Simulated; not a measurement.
Species: Ga4+. Configuration: [Ar] 3d9.

Method: Dirac Kohn-Sham, PW91, spin-unpolarised, spherical densities, finite nucleus; open shells fill j = l - 1/2 first; Fermi nuclear charge, rms radius 3.9973 fm; computed with a radial shooting solver on a logarithmic mesh with Libxc functionals.

Energy parts (hartree):
total: -1939.97126
kinetic: 1978.61444
electron-nucleus: -4622.84216
Hartree: 778.64152
exchange-correlation: -74.38507

Orbitals (lengths in bohr, moments of r in powers of bohr; <r^-3> diverges for s and p1/2):
| orbital | occ. | eigenvalue (hartree) | <r^-3> | small-component weight |
|---|---|---|---|---|
| 1s1/2 | 2 | -378.0994 | - | 1.25e-02 |
| 2s1/2 | 2 | -48.57206 | - | 2.41e-03 |
| 2p1/2 | 2 | -43.25746 | - | 2.40e-03 |
| 2p3/2 | 4 | -42.24041 | 861.1 | 2.36e-03 |
| 3s1/2 | 2 | -7.57215 | - | 5.53e-04 |
| 3p1/2 | 2 | -5.84683 | - | 5.05e-04 |
| 3p3/2 | 4 | -5.71043 | 116.4 | 4.93e-04 |
| 3d3/2 | 4 | -2.79781 | 13.06 | 3.77e-04 |
| 3d5/2 | 5 | -2.77909 | 12.72 | 3.74e-04 |

The highest occupied level is 3d5/2 at -75.623 eV. Summed over all electrons, <r^2> = 10.77 bohr^2, which gives a Langevin (diamagnetic) susceptibility term of -8.53 x 10^-6 cm^3/mol. The density falls to 0.001 e/bohr^3 at r = 2.39 bohr.

Run time: the calculation behind this took 0.11 s on one thread (processor not recorded).
